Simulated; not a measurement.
Effect of the nuclear size on neutral livermorium, [Rn] 5f14 6d10 7s2 7p4. Method: Dirac Kohn-Sham, PBE, spin-unpolarised, spherical densities, finite nucleus; open shells fill j = l - 1/2 first; Fermi nuclear charge, rms radius 6.12 fm; computed with a radial shooting solver on a logarithmic mesh with Libxc functionals. The rms radius is varied about that value; shifts are against it.

[
 {"rms radius (fm)": "5.1369", "total energy shift (eV)": "-1240", "density at nucleus (e/bohr^3)": "6.046e+07", "1s1/2 shift (meV)": "-432000", "2s1/2 shift (meV)": "-96900", "6s1/2 shift (meV)": "-535", "6p1/2 shift (meV)": "-89.8", "7s1/2 shift (meV)": "-80.4", "7p1/2 shift (meV)": "-6.45", "7p3/2 shift (meV)": "4.35"},
 {"rms radius (fm)": "5.8899", "total energy shift (eV)": "-293", "density at nucleus (e/bohr^3)": "5.257e+07", "1s1/2 shift (meV)": "-102000", "2s1/2 shift (meV)": "-22800", "6s1/2 shift (meV)": "-126", "6p1/2 shift (meV)": "-21.3", "7s1/2 shift (meV)": "-18.9", "7p1/2 shift (meV)": "-1.53", "7p3/2 shift (meV)": "1.03"},
 {"rms radius (fm)": "6.1226", "total energy shift (eV)": "0", "density at nucleus (e/bohr^3)": "5.052e+07", "1s1/2 shift (meV)": "0.000", "2s1/2 shift (meV)": "0.000", "6s1/2 shift (meV)": "0.000", "6p1/2 shift (meV)": "0.000", "7s1/2 shift (meV)": "0.000", "7p1/2 shift (meV)": "0.000", "7p3/2 shift (meV)": "0.000"},
 {"rms radius (fm)": "6.6859", "total energy shift (eV)": "709", "density at nucleus (e/bohr^3)": "4.617e+07", "1s1/2 shift (meV)": "246000", "2s1/2 shift (meV)": "55100", "6s1/2 shift (meV)": "304", "6p1/2 shift (meV)": "51.6", "7s1/2 shift (meV)": "45.7", "7p1/2 shift (meV)": "3.71", "7p3/2 shift (meV)": "-2.50"},
 {"rms radius (fm)": "7.5369", "total energy shift (eV)": "1780", "density at nucleus (e/bohr^3)": "4.082e+07", "1s1/2 shift (meV)": "618000", "2s1/2 shift (meV)": "138000", "6s1/2 shift (meV)": "761", "6p1/2 shift (meV)": "130", "7s1/2 shift (meV)": "114", "7p1/2 shift (meV)": "9.35", "7p3/2 shift (meV)": "-6.28"}
]

Slopes of the eigenvalues against <r^2> in GHz/fm^2, as finite differences over the two radii next to the reference (eigenvalue slopes, not the field-shift constants of lines): 1s1/2 8410000, 2s1/2 1880000, 6s1/2 10400, 6p1/2 1760, 7s1/2 1560, 7p1/2 127, 7p3/2 -85.2.

Run times: 5 timed runs behind this took 0.18 to 0.19 s of wall time each (median 0.19 s), on one thread (processor not recorded).
